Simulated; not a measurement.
The numbers below are computed, except where a source is named.
Th3+, 87 electrons, occupied as [Rn] 5f0.5 7s0.5 (fractional occupations, a model configuration).

Code: a radial shooting solver on a logarithmic mesh with Libxc functionals. Model: scalar-relativistic Kohn-Sham, exchange-only PBE, spin-polarised, spherical densities, finite nucleus; open shells are filled with parallel spins first (spin-orbit coupling, left out, can overturn this in heavy ions); Fermi nuclear charge, rms radius 5.7848 fm.

Energy parts (hartree):
part                   energy
total             -26426.6561
kinetic            30775.0856
electron-nucleus  -66556.7897
Hartree             9802.2492
exchange            -447.2011

Orbitals (lengths in bohr, moments of r in powers of bohr):
| orbital | occ. | eigenvalue (hartree) | <1/r> |
|---|---|---|---|
| 1s up | 1 | -4039.918 | 117.9 |
| 1s down | 1 | -4039.918 | 117.9 |
| 2s up | 1 | -749.8390 | 27.78 |
| 2s down | 1 | -749.8389 | 27.78 |
| 2p up | 3 | -628.0949 | 23.49 |
| 2p down | 3 | -628.0948 | 23.49 |
| 3s up | 1 | -188.4795 | 10.26 |
| 3s down | 1 | -188.4780 | 10.26 |
| 3p up | 3 | -154.4665 | 9.045 |
| 3p down | 3 | -154.4650 | 9.045 |
| 3d up | 5 | -123.8446 | 8.413 |
| 3d down | 5 | -123.8434 | 8.413 |
| 4s up | 1 | -47.91649 | 4.469 |
| 4s down | 1 | -47.91537 | 4.469 |
| 4p up | 3 | -36.78917 | 3.953 |
| 4p down | 3 | -36.78819 | 3.953 |
| 4d up | 5 | -25.21542 | 3.570 |
| 4d down | 5 | -25.21435 | 3.570 |
| 4f up | 7 | -12.82261 | 3.221 |
| 4f down | 7 | -12.82102 | 3.221 |
| 5s up | 1 | -11.11648 | 1.994 |
| 5s down | 1 | -11.11093 | 1.994 |
| 5p up | 3 | -7.72651 | 1.723 |
| 5p down | 3 | -7.71873 | 1.724 |
| 5d up | 5 | -4.07034 | 1.417 |
| 5d down | 5 | -4.05947 | 1.418 |
| 6s up | 1 | -2.43787 | 0.8556 |
| 6s down | 1 | -2.42261 | 0.8556 |
| 6p up | 3 | -1.60843 | 0.6939 |
| 6p down | 3 | -1.59273 | 0.6947 |
| 5f up | 0.5 | -0.88212 | 0.8544 |
| 5f down | 0 | -0.86670 | 0.8568 |
| 6d up | 0 | -0.81280 | 0.4755 |
| 7s up | 0.5 | -0.79631 | 0.3714 |
| 6d down | 0 | -0.79325 | 0.4787 |
| 7s down | 0 | -0.77227 | 0.3748 |
| 7p up | 0 | -0.59799 | 0.3041 |
| 6f up | 0 | -0.35155 | 0.2503 |

The highest occupied level is 7s up at -21.669 eV. The configuration is held as typed, so some empty levels lie below it. The electron density at the nucleus is 5.728e+06 e/bohr^3 (large components only). The spin density at the nucleus is 106.1 e/bohr^3 (1s 0.4, 2s 0.0, 3s -0.7, 4s 0.7, 5s -4.3, 6s 0.4, 7s 109.6). The density falls to 0.001 e/bohr^3 at r = 4.04 bohr. Summed over all electrons, <r^2> = 56.80 bohr^2, which gives a Langevin (diamagnetic) susceptibility term of -45 x 10^-6 cm^3/mol.

Run time: the run behind this took 0.5 s of wall time on one thread of Intel Xeon Platinum 8259CL. The host was shared with other jobs, which can slow a run.
